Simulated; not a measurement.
All-electron atom: Ru II in [Ar] 3d10 4s2 4p5.75 4d7 5d0.25 (fractional occupations, a model configuration). Method: Dirac Kohn-Sham, PBE, spin-unpolarised, spherical densities, finite nucleus; open shells are shared between the two j in proportion to 2j + 1; Fermi nuclear charge, rms radius 4.4809 fm; computed with a radial shooting solver on a logarithmic mesh with Libxc functionals.

Unscreened Slater integrals over Kohn-Sham orbitals (hartree). Large and small components are both included. Empty in this configuration: 5s1/2.

\begin{tabular}{lr}
integral & value \\ \hline
F0(5d5/2,5d5/2) & 0.12322 \\
F2(5d5/2,5d5/2) & 0.065939 \\
F4(5d5/2,5d5/2) & 0.043754 \\
F0(5d5/2,5d3/2) & 0.12354 \\
F2(5d5/2,5d3/2) & 0.066086 \\
G2(5d5/2,5d3/2) & 0.066083 \\
G4(5d5/2,5d3/2) & 0.043835 \\
F0(5d5/2,4d5/2) & 0.16093 \\
F2(5d5/2,4d5/2) & 0.021085 \\
F4(5d5/2,4d5/2) & 0.0080241 \\
G0(5d5/2,4d5/2) & 0.0061657 \\
G2(5d5/2,4d5/2) & 0.0065264 \\
G4(5d5/2,4d5/2) & 0.0049370 \\
F0(5d5/2,4d3/2) & 0.16104 \\
F2(5d5/2,4d3/2) & 0.020812 \\
G2(5d5/2,4d3/2) & 0.0065118 \\
G4(5d5/2,4d3/2) & 0.0049132 \\
F0(5d5/2,5s1/2) & 0.15434 \\
G2(5d5/2,5s1/2) & 0.018786 \\
F0(5d3/2,5d3/2) & 0.12387 \\
F2(5d3/2,5d3/2) & 0.066241 \\
F0(5d3/2,4d5/2) & 0.16168 \\
F2(5d3/2,4d5/2) & 0.021236 \\
G2(5d3/2,4d5/2) & 0.0064318 \\
G4(5d3/2,4d5/2) & 0.0048812 \\
F0(5d3/2,4d3/2) & 0.16178 \\
F2(5d3/2,4d3/2) & 0.020956 \\
G0(5d3/2,4d3/2) & 0.0060554 \\
G2(5d3/2,4d3/2) & 0.0064146 \\
F0(5d3/2,5s1/2) & 0.15512 \\
G2(5d3/2,5s1/2) & 0.019522 \\
F0(4d5/2,4d5/2) & 0.56692 \\
F2(4d5/2,4d5/2) & 0.27784 \\
F4(4d5/2,4d5/2) & 0.17966 \\
F0(4d5/2,4d3/2) & 0.57038 \\
F2(4d5/2,4d3/2) & 0.27961 \\
G2(4d5/2,4d3/2) & 0.27951 \\
G4(4d5/2,4d3/2) & 0.18080 \\
F0(4d5/2,5s1/2) & 0.36316 \\
G2(4d5/2,5s1/2) & 0.073085 \\
F0(4d3/2,4d3/2) & 0.57391 \\
F2(4d3/2,4d3/2) & 0.28147 \\
F0(4d3/2,5s1/2) & 0.36395 \\
G2(4d3/2,5s1/2) & 0.071184 \\
F0(5s1/2,5s1/2) & 0.30130 \\
\end{tabular}

Run time: the calculation behind this took 0.2 s of wall time on one thread of Intel Xeon Platinum 8259CL. The host was shared with other jobs, which can slow a run.
